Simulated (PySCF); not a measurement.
# How methods differ on the ionisation energy of Ac⁵⁷⁺

Ac⁵⁷⁺ [Ar] 3d10 4s2 4p2 [4p1/2^2, M_J = 0] → Ac⁵⁸⁺ [Ar] 3d10 4s2 4p1 [4p1/2^1, M_J = 1/2], as a difference of total energies. Computed with PySCF 2.14 in an even-tempered Gaussian basis (16 s from 9.6 bohr⁻², ratio 2.8; 14 p from 12 bohr⁻², ratio 2.8; 8 d from 22 bohr⁻², ratio 2.8; 4 f from 52 bohr⁻², ratio 3), with the two-component X2C-1e Hamiltonian. Correlated levels: [Ne] frozen; the 78 highest virtual spinors dropped. "Screened" scales the spin-orbit matrix elements by Boettger's factors to mimic the two-electron term; Breit and QED terms are absent.

```json
{"method": "GHF (spin-free)", "ionisation energy (eV)": "3620.3"}
{"method": "GMP2 (spin-free)", "ionisation energy (eV)": "3621.4"}
{"method": "GHF (screened spin-orbit)", "ionisation energy (eV)": "3798.9"}
{"method": "GMP2 (screened spin-orbit)", "ionisation energy (eV)": "3800.5"}
```

Breit and QED terms and the two-electron picture change are absent.

The spin-free rows relax to the high-spin LS determinant and lack the spin-orbit shift.

The labels give the starting determinants; with spin-orbit coupling the two ends relaxed to ⟨J²⟩ = 0.00, ⟨L²⟩ = 1.43, ⟨S²⟩ = 1.43 and ⟨J²⟩ = 0.75, ⟨L²⟩ = 2.12, ⟨S²⟩ = 0.87.

For comparison: 3811 ± 6 eV (theoretical estimate listed by NIST; NIST Atomic Spectra Database, ionization energies).
